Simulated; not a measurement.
Reactions of `OBCF`.

Isolated molecules relaxed with PBE0-D4/def2-TZVP; ΔE leaves out vibrations. CCSD(T)/CBS adds triple-zeta CCSD(T) − MP2 to the extrapolated MP2 energy (def2 sets, frozen cores). This one scheme is used for every species. DFT in def2-TZVPP. Open shells (•) are unrestricted, without spin–orbit coupling. Elements past krypton have def2 core potentials. For I, Se, Sn outer-core shells are correlated without core-valence functions, which leaves a few kJ/mol of doubt a bond. Scalar relativity is left out up to krypton. One conformer a species, not always the lowest.

| reaction | PBE0-D4 (eV) | HF/CBS(def2) (eV) | PBE-D4 (eV) | ωB97M-V (eV) |
| --- | --- | --- | --- | --- |
| `OBCF` → `[BH]O`• + `[CH2]F`• | 4.38 | 3.37 | 4.36 | 4.58 |
| `OBCF` + `[NH2][AlH2]` → `FC[NH][AlH2]` + `BO` | 0.36 | 0.35 | 0.35 | 0.37 |
| `OBCF` → `[CH2]` (triplet) + `OBF` | 2.39 | 0.86 | 2.52 | 2.43 |
| `OBCF` + NH₃ → `NCBO` + H–F | -0.31 | -0.03 | -0.29 | -0.25 |
| `OBCF` + HI → `FCBI` + H₂O | 0.66 | 0.88 | 0.64 | 0.76 |
| `OBCF` + NH₃ → `NBCF` + H₂O | -0.12 | 0.02 | -0.13 | -0.09 |
| `OBCF` → `[CH]F` + `BO` | 4.40 | 3.68 | 4.31 | 4.13 |
| `OBCF` + `[SnH4]` → `FC[BH][SnH3]` + H₂O | 1.46 | 1.70 | 1.44 | 1.55 |
| `OBCF` + `C[SeH]` → `C[Se]BCF` + H₂O | 0.49 | 0.81 | 0.46 | 0.60 |
| `OBCF` + `ClC(Cl)I` → `FCBI` + `OC(Cl)Cl` | 0.46 | 0.50 | 0.47 | 0.55 |

(1) Give the CCSD(T)/CBS values in the same order. (Estimate.)

Largest T1 diagnostic: 0.018, for `[CH]F`.

## Answers

(1) The calculation gave: 4.54, 0.37, 2.34, -0.34, 0.62, -0.12, 4.12, 1.40, 0.47, 0.61 eV.

Wall times of runs on species here (2 to 11 atoms): PBE0-D4/def2-TZVPP single point (22 runs), 0.15 to 3.3 s each on 2 to 4 threads; PBE0-D4/def2-TZVP vibrational analysis (19 runs), 0.8 s to 1.7 min each on 2 threads. They ran on various AMD EPYC and Arm Neoverse processors (where recorded). Some hosts were shared, and the program was a development build.
